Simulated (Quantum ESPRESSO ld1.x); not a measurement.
Results of a calculation; reference values are marked as such.
Es4+, 95 electrons, occupied as [Rn] 5f9. Level of theory: scalar-relativistic Kohn-Sham, LDA (Slater exchange, VWN5 correlation), spin-polarised, spherical densities, point nucleus; open shells are filled with parallel spins first (ld1.x of Quantum ESPRESSO 7.5).

Normalised radial functions P(r) = r R(r), r in bohr:

r,5d down,6p down
0.002677,0.0005,0.0143
0.003599,0.0012,0.0224
0.004878,0.0026,0.0351
0.00661,0.0056,0.0537
0.008959,0.0120,0.0799
0.01204,0.0249,0.1127
0.01632,0.0512,0.1502
0.02212,0.1005,0.1799
0.02998,0.1851,0.1799
0.04031,0.3078,0.1235
0.05463,0.4559,-0.0071
0.07404,0.5516,-0.1728
0.1003,0.4583,-0.2527
0.1349,0.0817,-0.1189
0.1828,-0.4818,0.1922
0.2478,-0.7757,0.3493
0.3358,-0.3553,0.0559
0.4515,0.5776,-0.4134
0.6119,1.2898,-0.4320
0.8293,1.2179,0.1826
1.124,0.6751,0.8215
1.511,0.2357,0.9420
2.048,0.0461,0.6184
2.776,0.0045,0.2398
3.762,0.0002,0.0497
5.058,0.0000,0.0050
6.854,0.0000,0.0002

5d down: eigenvalue -177.76 eV, 2 radial nodes at r = 0.141, 0.379 bohr, <r> = 0.754 bohr, 90 % of the charge inside 1.09 bohr. 6p down: eigenvalue -65.832 eV, 4 radial nodes at r = 0.0539, 0.153, 0.347, 0.770 bohr, <r> = 1.54 bohr, 90 % of the charge inside 2.20 bohr.

The calculation behind this took 1.9 s of wall time on one thread (processor not recorded).
